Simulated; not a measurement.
Question: Charge is removed step by step from the 7s1/2 level of the protactinium ion Pa+, starting from [Rn] 5f2 7s2. Level of theory: Dirac Kohn-Sham, BLYP, spin-unpolarised, spherical densities, point nucleus; open shells are shared between the two j in proportion to 2j + 1 (a radial shooting solver on a logarithmic mesh with Libxc functionals). At the starting occupation the eigenvalue is -9.627 eV. Estimate the energy to remove one whole electron from this level, the eigenvalue at the end, and how far E(n) bends from a straight line.

Answer: Delta-SCF 12.485 eV; final eigenvalue -15.418 eV; the deviation from the straight line is -0.724 eV at 0.5 electron removed, the largest on the grid computed. Slater's transition state (half an electron removed) gives 12.466 eV. Integrating minus the eigenvalue over the occupation (Janak's theorem) gives 12.485 eV. The mean slope of the eigenvalue, de/dn, is 5.79 eV per electron.

Cost: 9 timed runs behind this took 0.23 to 0.24 s of wall time each (median 0.23 s), on one thread (processor not recorded).
